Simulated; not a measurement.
Reaction (redistribution): `CC(C)B(N)C(C)C` + `[OH][AlH][OH]` → `CC(C)BN` + `C[CH](C)[Al]([OH])[OH]`

Calculated with an electronic-structure code (gas phase, PBE0-D4/def2-TZVP geometries, no zero-point term in ΔE). CCSD(T)/CBS adds triple-zeta CCSD(T) − MP2 to the extrapolated MP2 energy (def2 sets, frozen cores). This one scheme is used for every species. Functionals use def2-TZVPP. B3LYP here is the variant with VWN-RPA as its local correlation; programs differ in this. Each species was taken in one conformer, which may not be the lowest.

```
   level  ΔE (kJ/mol)
B3LYP-D4          8.1
 ωB97X-V         11.5
```

Question: What does CCSD(T)/CBS give? (Best estimate.)

Answer: Computed: +11.4 kJ/mol. The listed levels differ from it by -3.3, 0.1 kJ/mol.

Largest T1 diagnostic among the species: 0.012.

The D4 term adds +11.1 kJ/mol with B3LYP and +6.9 kJ/mol with PBE0; it sums over pairs of atoms, weighted by their polarisabilities, and B3LYP, whose exchange is more repulsive, gets the larger term. In def2-TZVPP, CCSD(T) changes the Hartree–Fock value by +10.6 kJ/mol (the triples alone add +1.5 kJ/mol) and MP2 changes it by +12.0 kJ/mol. From PBE to PBE0 (25 % exact exchange), in def2-TZVPP and without D4, ΔE moves by +3.1 kJ/mol.

CCSD(T)/CBS has its own doubt, a few kJ/mol and more with outer-core shells, so smaller differences from it don't rank the levels.

Wall-clock times of runs on species here (6 to 24 atoms): PBE0-D4/def2-TZVPP single point (4 runs), 0.45 to 14 s each on 2 to 4 threads, plus one NVIDIA H100 GPU for 2 of the runs; PBE0-D4/def2-TZVP vibrational analysis (2 runs), 11 s to 3.7 min each on 4 threads. They ran on various AMD EPYC, Arm Neoverse and Intel Xeon processors. The hosts and some GPUs were shared with other jobs. The program was a development build.
